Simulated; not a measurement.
The numbers below are computed, except where a source is named.
Task: Ra+, configuration [Rn] 5f1 (not the ground configuration). Level of theory: Dirac Kohn-Sham, PBEsol, spin-unpolarised, spherical densities, finite nucleus; open shells fill j = l - 1/2 first; Fermi nuclear charge, rms radius 5.7211 fm (a radial shooting solver on a logarithmic mesh with Libxc functionals). Some entries of the table are withheld. Estimate them.

| orbital | occ. | eigenvalue (hartree) | <r> (bohr) | <r^2> (bohr^2) |
|---|---|---|---|---|
| 1s1/2 | 2 | -3817.194 | 0.01457 | 0.0002966 |
| 2s1/2 | 2 | -701.0186 | 0.06048 | 0.004401 |
| 2p1/2 | 2 | -675.5564 | 0.04922 | 0.003057 |
| 2p3/2 | 4 | -562.6124 | 0.05890 | 0.004228 |
| 3s1/2 | 2 | -173.9839 | 0.1573 | 0.02846 |
| 3p1/2 | 2 | -162.3002 | 0.1481 | 0.02566 |
| 3p3/2 | 4 | -136.5942 | 0.1656 | 0.03186 |
| 3d3/2 | 4 | -117.5733 | 0.1432 | 0.02405 |
| 3d5/2 | 6 | -112.2399 | 0.1484 | 0.02571 |
| 4s1/2 | 2 | -42.78946 | 0.3439 | 0.1336 |
| 4p1/2 | 2 | -37.57929 | 0.3430 | 0.1340 |
| 4p3/2 | 4 | -31.03172 | 0.3787 | 0.1629 |
| 4d3/2 | 4 | -22.58827 | (1) | 0.1648 |
| 4d5/2 | 6 | -21.37163 | (2) | 0.1743 |
| 4f5/2 | 6 | -10.31536 | 0.3850 | 0.1749 |
| 4f7/2 | 8 | -10.01285 | 0.3907 | 0.1799 |
| 5s1/2 | 2 | -9.03384 | 0.7325 | 0.6002 |
| 5p1/2 | 2 | -7.09153 | 0.7680 | 0.6630 |
| 5p3/2 | 4 | -5.65207 | 0.8497 | 0.8112 |
| 5d3/2 | 4 | -2.82750 | 0.9801 | 1.095 |
| 5d5/2 | 6 | -2.62355 | 1.011 | 1.167 |
| 6s1/2 | 2 | -1.46661 | 1.684 | 3.172 |
| 6p1/2 | 2 | (3) | 1.921 | 4.156 |
| 6p3/2 | 4 | (4) | 2.173 | 5.322 |
| 5f5/2 | 1 | -0.08382 | 4.884 | 34.69 |
| 5f7/2 | 0 | -0.07994 | 5.593 | 43.62 |

Result: 
(1) 4d3/2 <r> (bohr): 0.3779
(2) 4d5/2 <r> (bohr): 0.3889
(3) 6p1/2 eigenvalue (hartree): -0.95644
(4) 6p3/2 eigenvalue (hartree): -0.75130

Timing: the run behind this took 0.26 s (wall time) on one thread (processor not recorded).
